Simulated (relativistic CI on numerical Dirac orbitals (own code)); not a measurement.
Energy levels of U³⁸⁺

Calculated at this level of theory: Dirac-Coulomb-Breit CI, KLI orbitals optimised for each configuration, a model potential for QED, unscaled Slater integrals (own radial code, finite nucleus).

CI space (outside the closed core [Ar] 3d10 4p6 4d10): 4s2.4f8, 4s2.4f7.5s, 4s2.4f6.5s2, 4s.4f9, 4f10, 4f9.5s. Levels of other configurations are missing.

```
No.  Configuration  Term   J   E (eV)   %  Next component (%)  Landé g
 41        4s2.4f8    3I   7  26.8958  28               27 5I    1.142
 42        4s2.4f8    3P   0  27.3983  44               38 5D         
 43        4s2.4f8    5I   5  27.8236  23               21 5G    1.046
 44        4s2.4f8    3O  12  28.0414  69               31 1Q    1.052
 45        4s2.4f8    3F   3  28.1327  29               23 1F    1.002
 46        4s2.4f8    5G   4  28.1472  21               17 5D    1.093
 47        4s2.4f8    3N  11  28.2150  51               49 3O    1.044
 48        4s2.4f8    3I   6  28.4713  18               15 1I    1.015
 49        4s2.4f8    5H   3  28.9928  42               22 3F    0.789
 50        4s2.4f8    3M   8  29.0577  28               27 1L    1.042
 51        4s2.4f8    5K   9  29.1600  37               28 3N    1.054
 52        4s2.4f8    3D   1  29.3687  56               19 5D    0.928
 53        4s2.4f8    5I   6  29.4718  20               18 5G    1.076
 54        4s2.4f8    5I   7  29.9712  32               24 3K    1.068
 55        4s2.4f8    5G   2  30.2219  27               17 3P    0.998
 56        4s2.4f8    5G   3  30.3462  26               18 5P    1.172
 57        4s2.4f8    5I   5  30.5146  30               20 3H    1.006
 58        4s2.4f8    5P   1  30.7811  34               20 3D    1.338
 59        4s2.4f8    3M  10  30.8287  69               22 3N    1.067
 60        4s2.4f8    3G   4  30.9081  30               21 5D    1.148
 61        4s2.4f8    3H   4  31.6541  21               16 5H    1.005
 62        4s2.4f8    3F   2  31.6688  37               25 5G    0.780
 63        4s2.4f8    5K   7  31.9064  30               29 5H    1.116
 64        4s2.4f8    5D   3  32.0987  43               21 7F    1.272
 65        4s2.4f8    5H   4  32.1933  24               18 3H    1.038
 66        4s2.4f8    5D   2  32.2303  20               19 3P    1.334
 67        4s2.4f8    3H   5  32.2333  32               26 3I    1.002
 68        4s2.4f8    3K   8  32.4020  46               33 3L    1.045
 69        4s2.4f8    3K   6  32.4768  19               18 3H    1.019
 70        4s2.4f8    3G   3  32.7214  20               18 3F    1.118
 71        4s2.4f8    5D   1  32.9577  34               33 3P    1.216
 72        4s2.4f8    3L   9  33.0663  33               27 3M    1.043
 73        4s2.4f8    3G   5  33.4205  21               17 5H    1.062
 74        4s2.4f8    3K   7  33.6104  32               24 3I    1.032
 75        4s2.4f8    3P   1  34.0802  45               32 7F    1.458
 76        4s2.4f8    3I   7  34.0809  31               26 3K    1.056
 77        4s2.4f8    3I   6  34.3643  33               23 1I    1.034
 78        4s2.4f8    1G   4  34.4866  18               17 3G    1.054
 79        4s2.4f8    3K   8  34.5177  43               18 5I    1.083
 80        4s2.4f8    3K   6  35.0517  21               19 1I    1.018
 81        4s2.4f8    5H   5  35.0759  32               18 3H    1.073
 82        4s2.4f8    3F   2  35.6233  64               12 3D    0.878
 83        4s2.4f8    5G   3  35.7246  31               29 5F    1.078
 84        4s2.4f8    3H   4  35.8000  36               18 1G    1.014
 85        4s2.4f8    3I   6  36.8133  26               19 5G    1.056
```

Energies count from the lowest computed level.

The mean weight of the leading LS term, summed over parents, in these 45 levels is 33 %, and that of the leading jj configuration (from the same eigenvectors) 75 %, so the LS labels are nominal.

At this charge energies of transitions that change n are usually good to better than 1 %, and those within a shell (Δn = 0) to a few per cent. Terms inside the open d or f shell come out too wide with unscaled integrals, by 10 to 20 % near the neutral atom and by less at high charge.

LS names give the leading component of a level, which can be under half, so a name can repeat, a term be missing and a line seem to break the LS rules.

Timing: the calculation behind this needed 1 s of wall time on one thread (processor not recorded).
